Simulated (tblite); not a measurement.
A geometry optimisation, step by step.

Species: C5H9BF2S.
Atom-mapped SMILES: `[CH3:1]/[CH:2]=[C:3](/[CH3:4])[S:5][CH2:6][B:7]([F:8])[F:9]` (hydrogens: H10, H11, H12 on C1; H13 on C2; H14, H15, H16 on C4; H17, H18 on C6)

Computed with GFN2-xTB (tblite), gas phase: L-BFGS steps from a force-field or distance-geometry start until the largest atomic force falls under 0.01 eV/Å. 10 of its 136 geometries are shown.

Step 0: E = -796.0831 eV, largest atomic force 3.803 eV/Å
```
atom  x, y, z in Å  |  force x, y, z in eV/Å
C1     -2.244   -1.609    0.336   -0.920   0.174   0.312
C2     -1.943   -0.140    0.456    1.032  -0.934   0.005
C3     -0.726    0.262    0.063   -0.407   0.893   0.218
C4     -0.422    1.724    0.178   -0.885   0.405   0.867
S5      0.413   -0.932   -0.598   -1.567  -1.247  -0.282
C6      1.977   -0.286   -1.135    2.025   0.851   0.904
B7      2.753    0.243    0.163    2.206  -0.896   1.602
F8      3.960    1.050    0.058   -3.135  -1.881   0.719
F9      2.498   -0.517    1.374    1.049   2.458  -2.706
H10    -2.424   -1.779   -0.741   -0.094  -0.394   0.665
H11    -3.118   -1.851    0.968    0.178  -0.015  -0.657
H12    -1.433   -2.263    0.688   -0.078   0.467  -0.303
H13    -2.661    0.565    0.882    0.332  -0.429  -0.272
H14    -1.237    2.278   -0.342    0.700  -0.184   0.289
H15    -0.499    1.996    1.281    0.404  -0.091  -1.317
H16     0.529    2.000   -0.238    0.371   0.193   0.027
H17     1.967    0.441   -1.940   -0.318  -0.080  -0.269
H18     2.602   -1.173   -1.464   -0.894   0.711   0.198
```

Step 15: E = -797.3199 eV, largest atomic force 0.297 eV/Å
```
atom  x, y, z in Å  |  force x, y, z in eV/Å
C1     -2.302   -1.645    0.343   -0.032  -0.015   0.065
C2     -1.902   -0.208    0.455    0.066  -0.019   0.059
C3     -0.732    0.273    0.029   -0.078  -0.050   0.083
C4     -0.351    1.717    0.154    0.006   0.002  -0.057
S5      0.295   -0.919   -0.796   -0.169  -0.244  -0.006
C6      1.975   -0.255   -1.044    0.098   0.119  -0.141
B7      2.812    0.180    0.214   -0.079   0.017  -0.003
F8      3.785    1.065    0.119    0.009   0.065  -0.033
F9      2.644   -0.298    1.421   -0.036  -0.064   0.156
H10    -2.509   -1.923   -0.692   -0.027   0.086   0.019
H11    -3.181   -1.849    0.946   -0.109   0.034  -0.022
H12    -1.502   -2.301    0.685    0.100   0.071  -0.014
H13    -2.607    0.469    0.917    0.031  -0.014  -0.018
H14    -1.084    2.327   -0.375    0.005   0.038  -0.018
H15    -0.356    2.028    1.200    0.015  -0.085  -0.031
H16     0.629    1.940   -0.259    0.053  -0.108  -0.004
H17     1.929    0.522   -1.804    0.039   0.151  -0.073
H18     2.449   -1.116   -1.524    0.107   0.015   0.037
```

Step 30: E = -797.3695 eV, largest atomic force 0.145 eV/Å
```
atom  x, y, z in Å  |  force x, y, z in eV/Å
C1     -2.340   -1.640    0.370    0.010   0.019   0.015
C2     -1.888   -0.223    0.486    0.096   0.019  -0.008
C3     -0.723    0.213    0.008    0.120   0.062  -0.053
C4     -0.287    1.643    0.115    0.004  -0.011   0.025
S5      0.292   -0.967   -0.865    0.046   0.076   0.066
C6      1.957   -0.201   -1.063   -0.099  -0.070  -0.006
B7      2.736    0.234    0.237   -0.003   0.033   0.075
F8      3.689    1.147    0.179   -0.082  -0.001  -0.004
F9      2.570   -0.287    1.430   -0.042   0.008  -0.044
H10    -2.558   -1.880   -0.671   -0.048  -0.025   0.021
H11    -3.222   -1.828    0.974   -0.047   0.022  -0.006
H12    -1.542   -2.308    0.692    0.013  -0.029  -0.016
H13    -2.539    0.490    0.974    0.002  -0.072  -0.009
H14    -0.983    2.285   -0.430    0.087  -0.036   0.055
H15    -0.287    1.946    1.163   -0.019   0.023  -0.072
H16     0.714    1.806   -0.280   -0.081   0.006   0.034
H17     1.887    0.596   -1.805    0.046  -0.023  -0.011
H18     2.515   -1.020   -1.525   -0.003  -0.002  -0.063
```

Step 45: E = -797.3917 eV, largest atomic force 0.083 eV/Å
```
atom  x, y, z in Å  |  force x, y, z in eV/Å
C1     -2.348   -1.633    0.388    0.003  -0.042  -0.017
C2     -1.825   -0.241    0.501   -0.022  -0.003   0.000
C3     -0.665    0.183    0.004    0.024  -0.001  -0.007
C4     -0.229    1.612    0.117    0.013   0.034   0.012
S5      0.317   -0.992   -0.903    0.057   0.003  -0.051
C6      1.975   -0.215   -1.109   -0.060   0.005   0.035
B7      2.647    0.263    0.237    0.006   0.011   0.012
F8      3.506    1.266    0.256   -0.035  -0.014  -0.001
F9      2.428   -0.276    1.414    0.013   0.005  -0.049
H10    -2.622   -1.852   -0.644   -0.030  -0.002  -0.036
H11    -3.221   -1.774    1.017   -0.004   0.008   0.010
H12    -1.585   -2.356    0.672    0.066   0.003   0.009
H13    -2.458    0.477    1.001    0.007   0.039   0.042
H14    -0.893    2.249   -0.465   -0.007   0.017  -0.027
H15    -0.275    1.935    1.155   -0.042  -0.009   0.040
H16     0.785    1.779   -0.232    0.036  -0.021  -0.008
H17     1.892    0.591   -1.841    0.032  -0.030  -0.025
H18     2.561   -1.010   -1.580   -0.058  -0.002   0.060
```

Step 60: E = -797.4168 eV, largest atomic force 0.075 eV/Å
```
atom  x, y, z in Å  |  force x, y, z in eV/Å
C1     -2.315   -1.630    0.383    0.016   0.000  -0.003
C2     -1.797   -0.235    0.518   -0.024  -0.050   0.038
C3     -0.664    0.211   -0.022   -0.039  -0.030   0.040
C4     -0.213    1.628    0.142   -0.009  -0.013  -0.014
S5      0.251   -0.910   -1.056   -0.010   0.017   0.005
C6      1.970   -0.255   -1.138    0.022   0.003   0.006
B7      2.549    0.292    0.223    0.007  -0.012  -0.015
F8      3.300    1.378    0.266    0.031   0.006   0.004
F9      2.390   -0.294    1.387   -0.029  -0.005  -0.012
H10    -2.663   -1.821   -0.634   -0.007   0.030   0.050
H11    -3.137   -1.803    1.074    0.056  -0.014  -0.048
H12    -1.514   -2.342    0.585   -0.036   0.004  -0.017
H13    -2.397    0.455    1.096    0.032  -0.007  -0.013
H14    -0.777    2.280   -0.526    0.013   0.030  -0.026
H15    -0.390    1.947    1.168   -0.026   0.044  -0.014
H16     0.843    1.762   -0.074    0.025  -0.011  -0.002
H17     2.026    0.479   -1.944   -0.014   0.008   0.020
H18     2.531   -1.135   -1.460   -0.006   0.000   0.004
```

Step 75: E = -797.4429 eV, largest atomic force 0.170 eV/Å
```
atom  x, y, z in Å  |  force x, y, z in eV/Å
C1     -2.274   -1.645    0.390   -0.027   0.024  -0.021
C2     -1.757   -0.265    0.611    0.144   0.081  -0.039
C3     -0.680    0.235    0.009    0.109   0.022  -0.039
C4     -0.217    1.651    0.121   -0.010   0.032   0.027
S5      0.190   -0.807   -1.144   -0.051  -0.031  -0.042
C6      1.948   -0.248   -1.150    0.040  -0.021  -0.019
B7      2.496    0.299    0.224   -0.051  -0.030  -0.037
F8      3.298    1.345    0.300    0.053   0.013  -0.050
F9      2.264   -0.278    1.381   -0.023  -0.035   0.043
H10    -2.739   -1.702   -0.592   -0.093  -0.045  -0.064
H11    -3.011   -1.911    1.138   -0.029  -0.028   0.072
H12    -1.467   -2.376    0.397    0.072   0.034   0.038
H13    -2.324    0.383    1.264   -0.035   0.007   0.021
H14    -0.581    2.227   -0.735    0.063  -0.023   0.066
H15    -0.583    2.111    1.038   -0.075  -0.041  -0.050
H16     0.873    1.719    0.131   -0.085   0.012   0.007
H17     2.097    0.443   -1.982   -0.064   0.046   0.080
H18     2.459   -1.176   -1.411    0.063  -0.016   0.009
```

Step 90: E = -797.4776 eV, largest atomic force 0.122 eV/Å
```
atom  x, y, z in Å  |  force x, y, z in eV/Å
C1     -2.250   -1.643    0.410   -0.020  -0.003   0.049
C2     -1.714   -0.267    0.618    0.027  -0.009  -0.043
C3     -0.664    0.231   -0.030    0.039   0.007  -0.026
C4     -0.220    1.653    0.084   -0.026  -0.005   0.002
S5      0.175   -0.816   -1.200   -0.006   0.058   0.007
C6      1.917   -0.230   -1.152   -0.061   0.002   0.022
B7      2.455    0.250    0.246    0.099  -0.002   0.071
F8      3.386    1.188    0.305   -0.028   0.016   0.056
F9      2.135   -0.262    1.414    0.001  -0.014  -0.075
H10    -2.867   -1.665   -0.489    0.007  -0.028   0.016
H11    -2.863   -1.956    1.250    0.007  -0.007   0.046
H12    -1.436   -2.353    0.268   -0.023   0.034  -0.009
H13    -2.238    0.375    1.311   -0.091  -0.008  -0.022
H14    -0.348    2.167   -0.871    0.038  -0.043   0.047
H15    -0.822    2.156    0.839    0.008   0.040  -0.023
H16     0.828    1.745    0.379   -0.008  -0.048  -0.029
H17     2.041    0.539   -1.911    0.017   0.054  -0.060
H18     2.477   -1.106   -1.482    0.022  -0.044  -0.032
```

Step 105: E = -797.5055 eV, largest atomic force 0.061 eV/Å
```
atom  x, y, z in Å  |  force x, y, z in eV/Å
C1     -2.256   -1.655    0.465   -0.032   0.004   0.023
C2     -1.750   -0.256    0.560    0.000   0.001   0.010
C3     -0.683    0.228   -0.070   -0.012   0.009  -0.003
C4     -0.214    1.641    0.055    0.008   0.023  -0.015
S5      0.206   -0.811   -1.208    0.037  -0.009   0.009
C6      1.929   -0.159   -1.172   -0.021   0.001  -0.025
B7      2.478    0.206    0.259   -0.008  -0.017  -0.003
F8      3.421    1.116    0.423   -0.007   0.041  -0.004
F9      2.105   -0.384    1.372    0.021  -0.050   0.026
H10    -3.003   -1.743   -0.324    0.017   0.028  -0.005
H11    -2.726   -1.951    1.402    0.054  -0.005  -0.027
H12    -1.441   -2.337    0.229   -0.010   0.000  -0.005
H13    -2.318    0.417    1.190    0.008  -0.010  -0.008
H14    -0.147    2.114   -0.924    0.007  -0.006   0.008
H15    -0.900    2.212    0.677   -0.008  -0.021  -0.017
H16     0.773    1.683    0.522    0.005   0.026  -0.021
H17     2.010    0.672   -1.876   -0.023  -0.016   0.051
H18     2.509   -0.985   -1.592   -0.034   0.003   0.006
```

Step 120: E = -797.5173 eV, largest atomic force 0.050 eV/Å
```
atom  x, y, z in Å  |  force x, y, z in eV/Å
C1     -2.242   -1.644    0.478   -0.004  -0.009  -0.004
C2     -1.751   -0.239    0.551    0.012  -0.010   0.014
C3     -0.684    0.234   -0.086   -0.007   0.004   0.026
C4     -0.207    1.646    0.018   -0.006   0.007  -0.004
S5      0.214   -0.834   -1.188    0.002  -0.008  -0.026
C6      1.923   -0.154   -1.161    0.044   0.018   0.016
B7      2.472    0.160    0.283   -0.005   0.001   0.000
F8      3.278    1.181    0.513    0.013   0.002  -0.009
F9      2.211   -0.565    1.347    0.006  -0.016   0.007
H10    -3.066   -1.722   -0.230   -0.016  -0.010  -0.014
H11    -2.603   -1.971    1.451   -0.011   0.010   0.026
H12    -1.446   -2.308    0.147   -0.016   0.005  -0.016
H13    -2.330    0.439    1.164    0.014   0.005   0.004
H14    -0.068    2.085   -0.970   -0.009   0.003  -0.001
H15    -0.927    2.245    0.572   -0.003  -0.009  -0.008
H16     0.748    1.694    0.548   -0.015   0.010  -0.007
H17     1.970    0.713   -1.820    0.003  -0.009  -0.007
H18     2.501   -0.953   -1.629   -0.001   0.008   0.003
```

Step 135: E = -797.5194 eV, largest atomic force 0.010 eV/Å
```
atom  x, y, z in Å  |  force x, y, z in eV/Å
C1     -2.251   -1.642    0.486    0.002  -0.001  -0.009
C2     -1.744   -0.243    0.553    0.001  -0.005   0.003
C3     -0.681    0.232   -0.088    0.000  -0.002   0.000
C4     -0.223    1.652    0.000   -0.003  -0.005   0.002
S5      0.228   -0.830   -1.190    0.001   0.002  -0.002
C6      1.938   -0.145   -1.154   -0.003  -0.002   0.005
B7      2.493    0.139    0.293   -0.005  -0.002   0.000
F8      3.267    1.179    0.549    0.002   0.000  -0.001
F9      2.267   -0.629    1.334    0.000   0.001   0.003
H10    -3.110   -1.701   -0.184   -0.004   0.003   0.005
H11    -2.571   -1.978    1.470    0.001   0.007   0.007
H12    -1.482   -2.310    0.106    0.006   0.000  -0.005
H13    -2.316    0.439    1.170    0.000   0.001  -0.004
H14    -0.074    2.073   -0.993   -0.006   0.004  -0.003
H15    -0.964    2.249    0.527    0.001   0.003   0.003
H16     0.720    1.726    0.546    0.003  -0.004  -0.003
H17     1.981    0.732   -1.800    0.000   0.000   0.000
H18     2.513   -0.937   -1.637    0.005   0.001  -0.001
```

Problem. Summarise the path.

Solution. The energy falls by 138.58 kJ/mol from step 0 to step 135; nine tenths of that is first reached at step 33. It falls at every step. The largest force goes from 3.803 to 0.010 eV/Å. Among the bonds B7–F9 changes most, from 1.453 to 1.313 Å; the atoms move by 0.624 Å rms after alignment.

What follows is the cost of the whole relaxation. Time: 1.7 s wall. Hardware: one thread, Arm Neoverse N1 (aarch64), shared host with 64 logical CPUs at a one-minute load of 61.
